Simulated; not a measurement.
Species: neutral neon. Configuration: [Ne].

All-electron calculation, scalar-relativistic Kohn-Sham, PBE, spin-unpolarised, spherical densities, point nucleus. Program: a radial shooting solver on a logarithmic mesh with Libxc functionals.

Energy parts (hartree):
| part | energy |
|---|---|
| total | -129.01346 |
| kinetic | 128.98074 |
| electron-nucleus | -311.50691 |
| Hartree | 65.90353 |
| exchange-correlation | -12.39082 |

Orbitals (lengths in bohr, moments of r in powers of bohr):
orbital	occ.	eigenvalue (hartree)	<r^2>	<r>	<r^4>
1s	2	-30.53151	0.03366	0.1579	0.002958
2s	2	-1.33786	0.9830	0.8970	1.974
2p	6	-0.49002	1.299	0.9815	4.790

The highest occupied level is 2p at -13.334 eV. Summed over all electrons, <r^2> = 9.826 bohr^2, which gives a Langevin (diamagnetic) susceptibility term of -7.78 x 10^-6 cm^3/mol.

Cost: the calculation behind this took 0.06 s (wall time) on one thread (processor not recorded).
